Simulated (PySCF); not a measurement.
Isomers of C3H9NOSi2, mass 131.022 u with the commonest isotopes. Level of theory: CAM-B3LYP/def2-SVPD in PySCF (dipole) on a GFN2-xTB geometry, gas phase. One conformer each, none proved a minimum here; rigid rotors.

Question: Order these by out-of-plane moment Σ m c² = (Ia + Ib − Ic)/2, largest first.
A. `[CH3:1][O:2][CH2:3][SiH2:4][SiH2:5][C:6]#[N:7]` with C1–O2–C3–Si4 -168°, O2–C3–Si4–Si5 32°, C3–Si4–Si5–C6 41°
B. `[O:1]=[CH:2][NH:3][C@:4]1([SiH3:5])[CH2:6][SiH2:7]1` with O1–C2–N3–C4 1°, C2–N3–C4–Si5 -10°
C. `[CH3:1][SiH2:2][O:3][Si@H:4]([CH3:5])[C:6]#[N:7]` with C1–Si2–O3–Si4 22°, Si2–O3–Si4–C5 120°
D. `[CH2:1]=[N:2][Si@H:3]1[CH2:4][CH2:5][SiH2:6][O:7]1` with C1–N2–Si3–C4 123°, N2–Si3–C4–C5 134°, Si3–C4–C5–Si6 -30°, C4–C5–Si6–O7 25°, C5–Si6–O7–Si3 -9°
E. `[OH:1][Si@@:2]1([NH:3][SiH3:4])[CH:5]=[CH:6][CH2:7]1` with H–O1–Si2–N3 -178°, O1–Si2–N3–Si4 -169°

Answer: A (50.06 u·Å²), E (45.15 u·Å²), B (42.26 u·Å²), D (28.98 u·Å²), C (25.52 u·Å²).

Question: Order these by rotational constant B, smallest first.
A. `[O:1]=[CH:2][NH:3][C@:4]1([SiH3:5])[CH2:6][SiH2:7]1` with O1–C2–N3–C4 1°, C2–N3–C4–Si5 -10°
B. `[OH:1][Si@@:2]1([NH:3][SiH3:4])[CH:5]=[CH:6][CH2:7]1` with H–O1–Si2–N3 -178°, O1–Si2–N3–Si4 -169°
C. `[CH3:1][O:2][CH2:3][SiH2:4][SiH2:5][C:6]#[N:7]` with C1–O2–C3–Si4 -168°, O2–C3–Si4–Si5 32°, C3–Si4–Si5–C6 41°
D. `[CH2:1]=[N:2][Si@H:3]1[CH2:4][CH2:5][SiH2:6][O:7]1` with C1–N2–Si3–C4 123°, N2–Si3–C4–C5 134°, Si3–C4–C5–Si6 -30°, C4–C5–Si6–O7 25°, C5–Si6–O7–Si3 -9°

Answer: D (1209 MHz), B (1335 MHz), A (1404 MHz), C (1704 MHz).

Question: Order these by rotational constant A, largest first.
A. `[CH3:1][SiH2:2][O:3][Si@H:4]([CH3:5])[C:6]#[N:7]` with C1–Si2–O3–Si4 22°, Si2–O3–Si4–C5 120°
B. `[CH2:1]=[N:2][Si@H:3]1[CH2:4][CH2:5][SiH2:6][O:7]1` with C1–N2–Si3–C4 123°, N2–Si3–C4–C5 134°, Si3–C4–C5–Si6 -30°, C4–C5–Si6–O7 25°, C5–Si6–O7–Si3 -9°
C. `[O:1]=[CH:2][NH:3][C@:4]1([SiH3:5])[CH2:6][SiH2:7]1` with O1–C2–N3–C4 1°, C2–N3–C4–Si5 -10°
D. `[CH3:1][O:2][CH2:3][SiH2:4][SiH2:5][C:6]#[N:7]` with C1–O2–C3–Si4 -168°, O2–C3–Si4–Si5 32°, C3–Si4–Si5–C6 41°
E. `[OH:1][Si@@:2]1([NH:3][SiH3:4])[CH:5]=[CH:6][CH2:7]1` with H–O1–Si2–N3 -178°, O1–Si2–N3–Si4 -169°

Answer: B (3935 MHz), C (2881 MHz), E (2569 MHz), A (2257 MHz), D (1754 MHz).

```
                   SMILES  point group  Ia (u·Å²)  Ib (u·Å²)  Ic (u·Å²)      κ  μa (D)  μb (D)  μc (D)
   O[Si@@]1(N[SiH3])C=CC1           C1     196.69     378.64     485.03  -0.62    0.96    0.05    0.15
     C=N[Si@H]1CC[SiH2]O1           C1     128.43     418.13     488.60  -0.88    1.00    1.63    0.47
     C[SiH2]O[Si@H](C)C#N           C1     223.88     421.25     594.10  -0.50    0.82    2.95    0.35
       COC[SiH2][SiH2]C#N           C1     288.13     296.55     484.57   0.86    3.11    1.02    0.81
O=CN[C@]1([SiH3])C[SiH2]1           C1     175.43     360.07     450.98  -0.68    2.52    3.72    0.60
```

Cost: 5 timed runs behind this (TDDFT CAM-B3LYP/def2-SVPD; inputs of 16 atoms) took 62 s to 2.4 min of wall time each (median 97 s), on one thread of various AMD EPYC and Arm Neoverse processors. The hosts were shared with other jobs.
